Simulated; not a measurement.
`O[SiH]1CN1` and `[GeH3][SiH]1CN1` differ in one atom or group.

PBE0-D4/def2-TZVP geometries, multiplicity 1. Each molecule was computed in one conformer, which needn't be the lowest.

Scalar relativity is left out up to krypton.

```json
{"property": "HOMO energy (B3LYP/def2-TZVPP) / eV", "`O[SiH]1CN1`": "-6.62"}
{"property": "HOMO energy (ωB97M-V/def2-TZVPP) / eV", "`O[SiH]1CN1`": "-9.15"}
{"property": "HOMO energy (PBE0/def2-TZVPP) / eV", "`O[SiH]1CN1`": "-6.85"}
{"property": "HOMO–LUMO gap (PBE/def2-TZVPP) / eV", "`O[SiH]1CN1`": "5.35"}
{"property": "LUMO energy (PBE0/def2-TZVPP) / eV", "`O[SiH]1CN1`": "0.74"}
{"property": "size of the dipole moment (ωB97M-V/def2-TZVPP) / D", "`O[SiH]1CN1`": "0.65"}
```

Task: Give the same properties after the change, and the shifts. (An estimate is asked.)

Result: Computed: 
| property | `[GeH3][SiH]1CN1` | shift |
| --- | --- | --- |
| HOMO energy (B3LYP/def2-TZVPP) / eV | -6.47 | 0.15 |
| HOMO energy (ωB97M-V/def2-TZVPP) / eV | -8.91 | 0.24 |
| HOMO energy (PBE0/def2-TZVPP) / eV | -6.70 | 0.15 |
| HOMO–LUMO gap (PBE/def2-TZVPP) / eV | 4.22 | -1.13 |
| LUMO energy (PBE0/def2-TZVPP) / eV | -0.46 | -1.20 |
| size of the dipole moment (ωB97M-V/def2-TZVPP) / D | 1.14 | 0.49 |

With PBE0 the HOMO rises by 0.15 eV and the LUMO falls by 1.20 eV, so the gap narrows by about 1.35 eV. PBE moves the HOMO by 0.06 eV and ωB97M-V by 0.24 eV. Dipoles are sizes alone; their direction can turn.

B3LYP here is the variant with VWN-RPA as its local correlation; programs differ in this.

Positive LUMOs are unbound, so they and the gaps depend on the basis.

Wall-clock times of runs on species here (9 to 11 atoms): PBE0-D4/def2-TZVPP single point (2 runs), 2.4 to 3.6 s each on 2 to 4 threads; B97M-V/def2-TZVPP single point, 8 s on 2 threads; wB97M-V/def2-TZVPP single point (2 runs), 9.5 to 13 s each on 2 to 4 threads; PBE0-D4/def2-TZVP relaxation (2 runs), 24 to 56 s each on 2 to 4 threads; PBE0-D4/def2-TZVP vibrational analysis, 97 s on 2 threads. They ran on Arm Neoverse V1 or Arm Neoverse V2. The hosts were shared with other jobs. The program was a development build.
